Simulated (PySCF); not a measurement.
# Name the molecule from its bond curve

A diatomic of charge 0 contains Ac. Its quintet curve at B97-3 in a double-zeta basis (spin-free X2C with a Gaussian nucleus, PySCF), in eV from the separated fragments:

R (Å), E (eV) and a bar:
```
    2.209     -1.537 ##############################
    2.308     -1.814 ##########
    2.381     -1.915 ##
    2.455     -1.945 
    2.529     -1.919 ##
    2.627     -1.816 #########
    2.750     -1.615 ########################
```

The fit gives ωe = 520 cm⁻¹ and the rotational constant Bₑ = 0.2666 cm⁻¹.

Which atom is the partner?

The minimum lies at 2.454 Å, so the reduced mass is 16.8576 u Å² cm⁻¹/(Bₑ·Re²) = 10.50 u. With Ac at 227.03 u the partner weighs about 11.0 u: B. The molecule is AcB.

These are scalar-relativistic numbers at best; spin–orbit coupling would shift them, the dissociation energy most. The state is the lowest single determinant that the PBE0 search found; with open d or f shells the true ground state can be another one.
